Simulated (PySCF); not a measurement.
Correlation energy of Rn (radon, neutral)

[Xe] 4f14 5d10 6s1 6p6 7p1, high-spin 3P determinant (an excited configuration). All numbers are calculated (PySCF 2.14, scalar relativity through the core potential, in aug-cc-pVTZ-PP with ECP60MDF). Frozen: 5s2 5p6 5d10; 8 electrons correlated.

MP2 pair energies summed by pair of shells (mhartree):

```json
{"pair": "6p-6p", "energy": "-153.54", "share (%)": "86.3"}
{"pair": "6s-6p", "energy": "-15.60", "share (%)": "8.8"}
{"pair": "6p-7p", "energy": "-8.77", "share (%)": "4.9"}
{"pair": "6s-7p", "energy": "-0.09", "share (%)": "0.1"}
```

Total MP2 correlation energy: -178.00 mhartree.

Same-spin part -32.79 and opposite-spin part -145.21 mhartree; SCS-MP2 scales them by 1/3 and 6/5 to -185.18 mhartree.
